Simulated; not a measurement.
# The dipole moment down a group: B to In

One atom is swapped for its congeners: C2H8BN `BN(C)C`; C2H8AlN `C[N](C)[AlH2]`; C2H8InN `C[N](C)[InH2]`. The Ga member is missing. All are singlets with charge 0.

Shapes, held fixed at every level: PBE0-D4/def2-TZVP. Programs: an electronic-structure code. Values in D.

Q: How should the dipole moment change along the series?

A: At wB97M-V/def2-TZVPP the dipole moment falls at every step, from 1.97 to 0.03 D. Every level shows the same order. For atoms past krypton def2 sets carry core potentials with scalar relativity. Magnitudes only: a dipole under 1 D may point either way.

```csv
level,C2H8BN,C2H8AlN,C2H8InN
PBE-D4/def2-TZVPP,2.11,1.18,0.42
r2SCAN-D4/def2-TZVPP,2.04,1.14,0.29
B3LYP-D4/def2-TZVPP,1.98,1.04,0.20
wB97M-V/def2-TZVPP,1.97,0.97,0.03
```

Run times: 12 timed runs behind this (inputs of 12 atoms) needed 2.5 to 23 s of wall time each (median 8.8 s), on 2 to 4 threads (processor not recorded). The program was a development build.
